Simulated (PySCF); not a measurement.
## Removing the step error of a finite difference

System: H₃Cl₂FOSi₂ (SMILES F[SiH2]O[SiH](Cl)Cl), singlet, at a GFN2-xTB geometry. Level: HF/6-31G, polarisability (PySCF). Sums are taken with unrounded values, so a last digit can differ.

Second differences of the energy in a field along z gave a polarisability along z of 52.527 bohr³ at step 0.02 and 52.847 bohr³ at step 0.05 (atomic units).

Problem. Extrapolate to zero step.

Solution. The leading error of a symmetric difference goes as h², so A(h) = A0 + c h². Then c = (52.847 - (52.527))/(0.05² - 0.02²) = 153 (atomic units) and A0 = 52.527 - c × 0.02² = 52.466 bohr³. The analytic value from the same program and level is 52.468 bohr³: the smaller step missed it by 0.059, the extrapolation by -0.002.
